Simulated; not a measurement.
Al(NH3)Me3 (C₃H₁₂AlN), relaxed as a singlet with RKS PBE-D4/def2-SVP, starting from the GFN2-xTB geometry. Force threshold 0.02 eV/Å.

Start:

```
atom    x (Å)    y (Å)    z (Å)
 Al1   0.2282   0.0785  -0.2294
  C2   0.4112   2.0211   0.2343
  C3  -0.8426  -0.4130  -1.8521
  C4   1.6603  -1.1838   0.3857
  N5  -1.2204  -0.4213   1.2223
  H6  -0.8427  -0.2895   2.1546
  H7  -1.4982  -1.3915   1.1190
  H8  -2.0422   0.1648   1.1201
  H9   1.2153   2.4895  -0.3415
 H10   0.6574   2.2106   1.2851
 H11  -0.4852   2.6127   0.0167
 H12  -0.3196  -0.1255  -2.7695
 H13  -1.8211   0.0771  -1.9094
 H14  -1.0302  -1.4884  -1.9484
 H15   1.3394  -2.2296   0.4511
 H16   2.0802  -0.9286   1.3652
 H17   2.5100  -1.1831  -0.3038
```

```tsv
step	energy (eV)	largest force component (eV/Å)	SCF passes
1	-11379.2536	0.804	17
2	-11379.3257	0.418	18
3	-11379.3341	0.114	18
4	-11379.3348	0.045	19
5	-11379.3356	0.010	18
6	-11379.3359	0.011	18
```

Force components are those of the run's own axes.

End:

```
atom   x (Å)   y (Å)   z (Å)
 Al1   0.191   0.066  -0.191
  C2   0.420   2.004   0.216
  C3  -0.816  -0.406  -1.847
  C4   1.660  -1.163   0.365
  N5  -1.256  -0.433   1.257
  H6  -0.909  -0.275   2.215
  H7  -1.534  -1.423   1.197
  H8  -2.113   0.128   1.151
  H9   1.185   2.458  -0.453
 H10   0.772   2.201   1.254
 H11  -0.507   2.602   0.065
 H12  -0.207  -0.187  -2.752
 H13  -1.760   0.171  -1.971
 H14  -1.079  -1.486  -1.913
 H15   1.375  -2.239   0.330
 H16   2.045  -0.958   1.389
 H17   2.535  -1.061  -0.314
```

By distances, no bond broke or formed. The bond that changes most is C4–H17, from 1.09 to 1.11 Å (atoms count from 1).

The force fell under the threshold at step 5, but the optimiser went on. No frequencies were taken in this run, so the end may be a saddle point.

Run time 12 s (4 threads of Arm Neoverse N1 on a shared host).
